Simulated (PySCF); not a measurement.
# Vertical ionisation energy: calculation against experiment

These are calculated values, ωB97X-D3(BJ)/ma-def2-TZVP in PySCF (grid level 2) at geometries from PBE0-D3(BJ)/def2-SVP. The prefix ma- adds one diffuse s and one diffuse p function on all atoms but H. ωB97X-D3(BJ) is ωB97X-V with D3(BJ) in place of VV10.

| molecule | computed / eV | measured / eV | difference |
| --- | --- | --- | --- |
| styrene, `C=Cc1ccccc1` (C8H8) | 8.45 | 8.50 | -0.05 |
| `C=CN1CC1` (C4H7N) | 8.44 | 8.75 | -0.31 |
| methoxyethene, `C=COC` (C3H6O) | 9.10 | 9.05 | 0.05 |
| dimethylphosphine, `CPC` (C2H7P) | 9.09 | 9.10 | -0.01 |
| 4-fluorobenzonitrile, `N#Cc1ccc(F)cc1` (C7H4FN) | 9.72 | 9.74 | -0.02 |
| `CO[SiH3]` (CH6OSi) | 10.71 | 10.61 | 0.10 |
| 1-chloropropane, `CCCCl` (C3H7Cl) | 11.01 | 10.88 | 0.13 |
| `C[SiH2]C` (C2H8Si) | 11.19 | 11.20 | -0.01 |
| `OCC(F)(F)F` (C2H3F3O) | 11.75 | 11.70 | 0.05 |
| `FC(F)(Cl)Br` (CBrClF2) | 11.55 | 11.83 | -0.28 |
| 1,1-difluoroethane, `CC(F)F` (C2H4F2) | 12.50 | 12.80 | -0.30 |

Measured values: NIST Chemistry WebBook, evaluated or the median of agreeing entries (photoelectron band maxima). Mean signed difference -0.06 eV, mean absolute 0.12 eV, over these rows.

Q: What do calculation and experiment give for dichlorosilane, `Cl[SiH2]Cl` (Cl2H2Si)?

A: Computed 11.81 eV, measured 11.70 eV.

Time and hardware: 12 timed runs behind this (inputs of 5 to 16 atoms) took 1.8 to 42 min of wall time each (median 6.5 min), on one thread of various AMD EPYC, Arm Neoverse and Intel Xeon processors. The hosts were shared, so the times are rough.
